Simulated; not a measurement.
Fe4+, 22 electrons, occupied as [Ne] 3s2 3p4 3d6 (not the ground configuration).

Calculated with a radial shooting solver on a logarithmic mesh with Libxc functionals: scalar-relativistic Kohn-Sham, r2SCAN, spin-polarised, spherical densities, finite nucleus; open shells are filled with parallel spins first; meta-GGA in the generalised Kohn-Sham scheme; Fermi nuclear charge, rms radius 3.7377 fm.

Energy parts (Ry):
part                       energy
total                 -2529.88586
kinetic                2560.54621
electron-nucleus      -5951.46898
Hartree                 969.47054
exchange-correlation   -108.43363

Orbitals (lengths in bohr, moments of r in powers of bohr):
orbital,occ.,eigenvalue (Ry),<1/r>,<r>
1s up,1,-521.3616,25.98,0.05846
1s down,1,-521.2537,25.98,0.05845
2s up,1,-65.75517,5.576,0.2665
2s down,1,-65.48523,5.588,0.2658
2p up,3,-56.66811,5.459,0.2353
2p down,3,-56.39119,5.467,0.2347
3s up,1,-11.87852,1.792,0.7895
3s down,1,-11.00283,1.761,0.8008
3p up,3,-9.23316,1.666,0.8212
3p down,1,-8.38444,1.632,0.8383
3d up,5,-5.03061,1.404,0.8962
3d down,1,-4.26954,1.350,0.9504
4s up,0,-3.21631,0.6595,2.042
4s down,0,-3.02440,0.6189,2.143
4p up,0,-2.57661,0.5812,2.290
4p down,0,-2.43809,0.5477,2.404

The highest occupied level is 3d down at -58.090 eV. Spin moment in Bohr magnetons: 6. The electron density at the nucleus is 1.52e+04 e/bohr^3 (large components only). The density falls to 0.001 e/bohr^3 at r = 2.54 bohr.

Time and hardware: the calculation behind this took 0.12 s of wall time on one thread (processor not recorded).
